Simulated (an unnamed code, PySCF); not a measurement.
**Energy differences in one family of gas-phase species**

Each structure stands at its B3LYP-D3(BJ)/def2-TZVP stationary point, reached from a drawn start (curvature not checked).

(1), GeO (SMILES [O+]#[Ge-]) (charge 0, multiplicity 1):
```tsv
atom	x (Å)	y (Å)	z (Å)
Ge	-0.0092	-0.0185	-0.8160
O	0.0092	0.0185	0.8160
```

(2), GeO2 (SMILES [O]=[Ge]=[O]) (charge 0, multiplicity 1):
```xyz
3

Ge     0.000     0.000     0.000
O      1.624    -0.004     0.010
O     -1.624     0.004    -0.010
```

(3), O2 (SMILES O=O) (charge 0, multiplicity 3):
```xyz
2

O      0.00000     0.00000     0.60215
O      0.00000     0.00000    -0.60215
```

(4), GeH2O2 (SMILES [OH][Ge][OH]) (charge 0, multiplicity 1):
```xyz
5

Ge     0.216     0.144    -1.079
O      1.528    -0.378     0.017
H      1.232    -0.473     0.933
O     -1.051     0.218     0.217
H     -1.925     0.488    -0.087
```

(5), H2O (SMILES O) (charge 0, multiplicity 1):
| atom | x (Å) | y (Å) | z (Å) |
|---|---|---|---|
| O | 0.0000 | 0.0000 | 0.3896 |
| H | 0.0000 | 0.7650 | -0.1949 |
| H | 0.0000 | -0.7650 | -0.1949 |

(6), GeH4O4 (SMILES [OH][Ge]([OH])([OH])[OH]) (charge 0, multiplicity 1):
```xyz
9

Ge     0.00000     0.00037    -0.00034
O      0.94059     1.15938     0.94278
H      1.75682     0.77551     1.28200
O      1.16865    -1.10818    -0.72343
H      0.78422    -1.97222    -0.90865
O     -0.97270     0.95503    -1.12276
H     -0.54146     1.78163    -1.36647
O     -1.13660    -1.00518     0.90214
H     -1.99952    -0.58635     0.99473
```

| step | quantity | PBE/def2-TZVPP (kcal/mol) | r2SCAN/def2-TZVPP (kcal/mol) | B3LYP-D3(BJ)/def2-TZVPP (kcal/mol) | PBE0/def2-TZVPP (kcal/mol) | wB97M-V/def2-TZVPP (kcal/mol) | CCSD(T)/cc-pVTZ (kcal/mol) |
|---|---|---|---|---|---|---|---|
| (1) + 0.5 (3) → (2) | reaction energy | -12.88 | -12.56 | -8.29 | -9.55 | -7.94 | -12.54 |
| (1) + (5) → (4) | reaction energy | -34.30 | -38.27 | -36.48 | -38.49 | -38.77 | -33.75 |
| (2) + 2 (5) → (6) | reaction energy | -95.80 | -110.09 | -106.17 | -111.36 | -115.54 | -113.13 |

Right side less left side. No zero-point or thermal terms; singlets are restricted closed shells; open shells are unrestricted; no spin–orbit coupling. One arrangement of each flexible species, with no search for the lowest.

Correlated levels freeze the cores. In cc and def2 sets filled d and f shells under p-block atoms count as core.

Programs: unnamed code (Gaussian basis) for Hartree–Fock, density functionals and correlated methods; PySCF for the D3/D4 terms. No computed number here is a measurement.

At CCSD(T)/cc-pVTZ the steps run from -113.13 ((2) + 2 (5) → (6)) to -12.54 kcal/mol ((1) + 0.5 (3) → (2)); 3 of 3 are downhill as written. PBE/def2-TZVPP, r2SCAN/def2-TZVPP, B3LYP-D3(BJ)/def2-TZVPP, PBE0/def2-TZVPP, wB97M-V/def2-TZVPP give the same order. Counted from CCSD(T)/cc-pVTZ, which is the highest level that all steps share and no exact value, the absolute differences over these 3 steps have mean and median 6.07 and 0.55 (PBE/def2-TZVPP), 2.53 and 3.04 (r2SCAN/def2-TZVPP), 4.65 and 4.25 (B3LYP-D3(BJ)/def2-TZVPP), 3.17 and 2.99 (PBE0/def2-TZVPP), 4.01 and 4.60 (wB97M-V/def2-TZVPP) kcal/mol. The triple-zeta basis and the frozen Ge 3d shell can shift the CCSD(T) values by several kcal/mol, so the smaller differences don't rank the functionals. PBE/def2-TZVPP is furthest off for (2) + 2 (5) → (6), by 17.33 kcal/mol.

The steps were written down ahead of the runs, not picked by their results: 3 of 4 stand here; the others lost a bond on relaxing, fell into one structure, hold a state or a curvature that isn't settled, rest on doubtful references, or lack a level.

The unnamed code is an electronic-structure program.
